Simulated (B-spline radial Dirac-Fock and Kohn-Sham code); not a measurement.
# X-ray scattering factor of Te³⁸⁺

System: tellurium as Te³⁸⁺, [Ne] 3s2 3p2.

Method: Dirac-Fock orbitals of the configuration average with a finite nucleus. Computed with a radial atomic solver. f₀ is the Fourier transform of the spherical electron density, S the Waller-Hartree incoherent function, and s = sin θ/λ.

```tsv
s (Å⁻¹)	f₀	S
0	14.000	0.000
0.09	13.972	0.038
0.11	13.957	0.057
0.13	13.941	0.079
0.15	13.921	0.105
0.18	13.887	0.151
0.21	13.846	0.204
0.25	13.783	0.287
0.3	13.690	0.408
0.35	13.581	0.549
0.41	13.431	0.739
0.49	13.201	1.025
0.57	12.941	1.342
0.68	12.540	1.812
0.8	12.059	2.350
0.94	11.460	2.981
1.1	10.755	3.673
1.3	9.886	4.461
1.53	8.956	5.244
1.81	7.970	6.046
2.13	7.051	6.824
2.51	6.190	7.639
2.96	5.366	8.506
```

f₀ starts at the number of electrons, 14, and has fallen to half at s ≈ 2.15 Å⁻¹. The sum of ⟨r²⟩ over the electrons is 0.4780 bohr².
